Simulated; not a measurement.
Reaction (ligand exchange at a B–Se bond): `NB([SeH])CO` + NH₃ → `NB(N)CO` + H₂Se

Gas-phase electronic energies from the program, PBE0-D4/def2-TZVP geometries. CCSD(T)/CBS adds triple-zeta CCSD(T) − MP2 to the extrapolated MP2 energy (def2 sets, frozen cores). This one scheme is used for every species. Functionals use def2-TZVPP. B3LYP here is the variant with VWN-RPA as its local correlation; programs differ in this. For Se outer-core shells are correlated without core-valence functions, which leaves a few kJ/mol of doubt a bond. Scalar relativity is left out up to krypton. One conformer a species, not always the lowest.

`NB([SeH])CO`:

Z-matrix (Å, degrees):
```
C
O 1 1.428
B 1 1.583 2 113.3
H 1 1.096 2 105.9 3 -118.9
H 1 1.099 2 111.0 3 127.5
H 2 0.960 1 107.8 3 -74.1
Se 3 1.964 1 117.5 2 168.0
N 3 1.388 1 118.7 2 -12.3
H 7 1.468 3 96.4 1 174.4
H 8 1.008 3 119.2 1 -2.7
H 8 1.004 3 125.5 1 -178.6
```

NH₃:

Cartesian coordinates in Å:
```
N -0.233 0.143 0.067
H -0.165 -0.016 -0.930
H 0.605 0.637 0.348
H -0.207 -0.765 0.515
```

`NB(N)CO`:

Cartesian coordinates in Å:
```
N -0.408 -1.384 0.441
B 0.047 -0.278 -0.305
N 0.225 -0.322 -1.706
C 0.360 1.064 0.489
O -0.185 1.106 1.808
H -0.603 -2.294 0.064
H -0.416 -1.340 1.445
H 0.112 -1.149 -2.265
H 0.506 0.482 -2.237
H 1.444 1.159 0.618
H 0.054 1.955 -0.082
H -1.136 1.001 1.730
```

H₂Se:

```xyz
3

Se   -0.165   -0.221   -0.626
H     1.053    0.324   -0.019
H    -0.888   -0.103    0.645
```

(1) Is it downhill or uphill in electronic energy at CCSD(T)/CBS, and by how much? (An estimate is asked.)

(2) What do these levels give: PBE-D4, r2SCAN-D4, B3LYP-D4, ωB97X-V, B2PLYP, PBE, r2SCAN, B3LYP, MP2/def2-TZVPP, HF/def2-QZVPP, HF/CBS(def2), MP2/CBS(def2)? (Estimate.)

Largest T1 diagnostic among the species: 0.011.

## Answers

(1) Computed: Downhill: ΔE = -21.1 kJ/mol.

(2) The program gave: PBE-D4 -21.3, r2SCAN-D4 -24.9, B3LYP-D4 -29.0, ωB97X-V -28.2, B2PLYP -28.3, PBE -24.0, r2SCAN -25.4, B3LYP -33.6, MP2/def2-TZVPP -17.8, HF/def2-QZVPP -39.7, HF/CBS(def2) -39.8, MP2/CBS(def2) -16.2 kJ/mol.

In def2-TZVPP, CCSD(T) changes the Hartree–Fock value by +15.8 kJ/mol (the triples alone add +3.3 kJ/mol) and MP2 changes it by +20.7 kJ/mol. The D4 term adds +4.6 kJ/mol with B3LYP and +2.4 kJ/mol with PBE0; it sums over pairs of atoms, weighted by their polarisabilities, and B3LYP, whose exchange is more repulsive, gets the larger term.

Wall-clock times of runs on species here (3 to 12 atoms): PBE0-D4/def2-TZVPP single point (4 runs), 0.46 to 3.5 s each; B3LYP-D4/def2-TZVPP single point (4 runs), 0.81 to 5.5 s each; wB97X-V/def2-TZVPP single point (4 runs), 1.3 to 9 s each; PBE0-D4/def2-TZVP vibrational analysis (3 runs), 4.5 s to 2.3 min each; PBE0-D4/def2-TZVP relaxation (4 runs), 2.4 to 40 s each; CCSD(T)/def2-TZVPP single point (4 runs), 1.4 s to 4.9 min each. They ran on 2 to 4 threads of various AMD EPYC and Arm Neoverse processors (where recorded). Some hosts were shared, and the program was a development build.
